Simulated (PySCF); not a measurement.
PySCF was given this input:
```python
from pyscf import gto, scf, dft

mol = gto.Mole()
mol.atom = '''
    N    -1.090199    0.195504    0.263220
    C     0.048134   -0.049398    0.013786
    O     1.145452   -0.105508   -0.338827
    H    -1.821018   -0.228081    0.785354
'''
mol.basis = 'def2-tzvp'
mol.charge = 0
mol.spin = 0
mol.verbose = 4
mol.build()

mf = dft.RKS(mol)
mf.xc = 'b3lyp5'
mf.grids.atom_grid = (99, 590)
mf.grids.prune = None
mf.kernel()
```

**Question.** What does this run give for the Mulliken (on the basis functions themselves) charges in atom order, HOMO energy, number of basis functions, HOMO-LUMO gap?

**Answer.** 
```yaml
Mulliken (on the basis functions themselves) charges in atom order: N1 -0.31, C2 0.24, O3 -0.20, H4 0.27
HOMO energy: -8.48 eV
number_of_basis_functions: 99
HOMO-LUMO gap: 8.70 eV
```
